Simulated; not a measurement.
A set of 12 reactions (redistribution), with CCSD(T)/CBS values in kJ/mol:

```
                                                                                             reaction     ΔE
                                            `C[SiH2][BH][ZnH]` + `BBCl` → `Cl[BH][ZnH]` + `BB[SiH2]C`  -15.3
                  `[CH3][SnH]([CH3])[SiH3]` + `CB(F)C=O` → `O=CB(F)[SiH3]` + `[CH3][SnH]([CH3])[CH3]`   73.6
                     `[CH3][In]([SiH3])[Cl]` + `CNC[AsH2]` → `C[NH][In]([CH3])[Cl]` + `[SiH3]C[AsH2]`  -53.3
                                    `[SeH][SiH2][TeH]` + `CC[AsH]N` → `N[AsH][TeH]` + `CC[SiH2][SeH]`  -20.2
                         `[OH][GeH2][SiH2]S` + `OC(F)[SiH3]` → `FC([SiH3])[SiH2]S` + `[OH][GeH2][OH]`  -71.9
                                    `COB(F)OC` + `O[SiH2][SiH2]CCl` → `COB(Cl)OC` + `O[SiH2][SiH2]CF`   94.9
`[GaH2][NH][SiH2][SiH2][GeH3]` + `CC[SiH2][SiH3]` → `[SiH3][SiH2][SiH2][SiH2][GeH3]` + `CC[NH][GaH2]`   96.0
                                `C[Si](N)(S)Cl` + `[NH2][Ge][OH]` → `C[Si](N)(O)Cl` + `[NH2][Ge][SH]`  -66.6
                                              `CB(C)O[SiH3]` + `OB(S)Cl` → `CB(Cl)O[SiH3]` + `CB(O)S`  -20.7
                        `C[SiH](F)[SiH2]Cl` + `CC[Si](F)(F)F` → `F[Si](F)(F)[SiH2]Cl` + `CC[SiH](C)F`   17.5
  `C[SiH2]C(O)(F)F` + `[NH2][Mo]([NH2])(=[S])=[S]` → `N[SiH2]C(O)(F)F` + `[CH3][Mo]([NH2])(=[S])=[S]`    8.3
                      `CC[O][GeH3]` + `F[C@H]1O[Si@H]1[SiH3]` → `F[C@H]1O[Si@H]1[GeH3]` + `CCO[SiH3]`  -80.9
```

Gas-phase electronic energies from the program, PBE0-D4/def2-TZVP geometries. CCSD(T)/CBS adds triple-zeta CCSD(T) − MP2 to the extrapolated MP2 energy (def2 sets, frozen cores). DFT in def2-TZVPP. B3LYP here is the variant with VWN-RPA as its local correlation; programs differ in this. Elements past krypton have def2 core potentials. For As, Ga, Ge, In, Mo, Se, Sn, Te outer-core shells are correlated without core-valence functions, which leaves a few kJ/mol of doubt a bond. Scalar relativity is left out up to krypton. One conformer a species, not always the lowest.

Q: Give the mean, mean absolute and largest difference (level minus CCSD(T)/CBS, kJ/mol) for: PBE-D4, r2SCAN-D4, ωB97X-V, PBE, r2SCAN, B3LYP, HF/def2-TZVPP, MP2/def2-TZVPP, SCS-MP2/def2-TZVPP, CCSD/def2-TZVPP, HF/def2-QZVPP, MP2/def2-QZVPP, SCS-MP2/def2-QZVPP, HF/CBS(def2). (An estimate is asked.)

A: the program gave:
```
             level  mean  mean absolute  largest
            PBE-D4   2.2           11.1     21.4
         r2SCAN-D4   1.1            6.6     12.5
           ωB97X-V   1.5            4.3      9.9
               PBE   1.7           11.6     23.3
            r2SCAN   1.1            6.8     12.6
             B3LYP   0.0            6.9     15.6
     HF/def2-TZVPP  -0.2            4.7    -11.4
    MP2/def2-TZVPP   1.1            3.1     -8.6
SCS-MP2/def2-TZVPP   0.6            2.6     -8.5
   CCSD/def2-TZVPP   0.8            1.9      5.5
     HF/def2-QZVPP  -0.6            4.8    -11.7
    MP2/def2-QZVPP   0.5            3.5     -9.2
SCS-MP2/def2-QZVPP  -0.1            2.5     -9.7
      HF/CBS(def2)  -0.6            4.9    -11.7
```

The largest T1 diagnostic in the set is 0.025, for `[CH3][Mo]([NH2])(=[S])=[S]` (customary mark 0.02).

CCSD(T)/CBS is a level of theory with its own doubt, and the functionals carry their triple-zeta basis error, so these figures describe this set and don't rank the functionals.

Wall times of runs on species here (5 to 17 atoms): PBE-D4/def2-TZVPP single point (48 runs), 0.8 to 11 s each on 2 to 4 threads, plus one NVIDIA H100 GPU for 4 of the runs; PBE0-D4/def2-TZVPP single point (48 runs), 0.8 to 7.5 s each on 2 to 4 threads, plus one NVIDIA H100 GPU for 4 of the runs; wB97X-V/def2-TZVPP single point (48 runs), 2.1 to 16 s each on 2 to 4 threads, plus one NVIDIA H100 GPU for 4 of the runs; MP2/def2-QZVPP single point (46 runs), 3.5 to 59 s each on 2 to 4 threads, plus one NVIDIA H100 GPU for 4 of the runs; PBE0-D4/def2-TZVP vibrational analysis (34 runs), 27 s to 5.7 min each on 2 to 4 threads, plus one NVIDIA H100 GPU for one of the runs; CCSD(T)/def2-TZVPP single point (46 runs), 3.9 s to 10 min each on 2 to 4 threads, plus one NVIDIA H100 GPU for 4 of the runs. They ran on various AMD EPYC, Arm Neoverse and Intel Xeon processors (where recorded). Some hosts and some GPUs were shared with other jobs. The program was a development build.
